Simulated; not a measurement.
Problem. These are the eigenvalues of the occupied orbitals of an atom or ion with whole-number occupations (eV). Method: scalar-relativistic Kohn-Sham, PBE, spin-polarised, spherical densities, point nucleus; computed with a radial shooting solver on a logarithmic mesh with Libxc functionals.

1s up: -98672.99
1s down: -98672.94
2s up: -17984.04
2s down: -17984.02
2p up: -15245.41
2p down: -15245.37
3s up: -4425.683
3s down: -4425.653
3p up: -3651.665
3p down: -3651.631
3d up: -2912.017
3d down: -2911.986
4s up: -1070.335
4s down: -1070.285
4p up: -817.0301
4p down: -816.9769
4d up: -539.3258
4d down: -539.2661
4f up: -236.6632
4f down: -236.5972
5s up: -221.5948
5s down: -221.4523
5p up: -147.7011
5p down: -147.5621
5d up: -66.1484
5d down: -65.8633
6s up: -41.1143
6s down: -39.7760
6p up: -25.6147
6p down: -24.0937

Which element is it, and in what charge state? The configuration may be excited. Open shells, if any, are filled with parallel spins first.

Solution. Z = 86, radon, charge +2: Rn2+ in [Hg] 6p4. The list shows which subshells hold electrons but not how many an open one holds; the 1s level, -3626.2 hartree, gives Z - s = 85.2 by -(Z - s)^2/2, which with screening and relativity narrows Z to a few neighbours, and the depths of the outer levels then fix element, charge and occupations together.

Run time: the calculation behind this needed 0.33 s of wall time on one thread (processor not recorded).
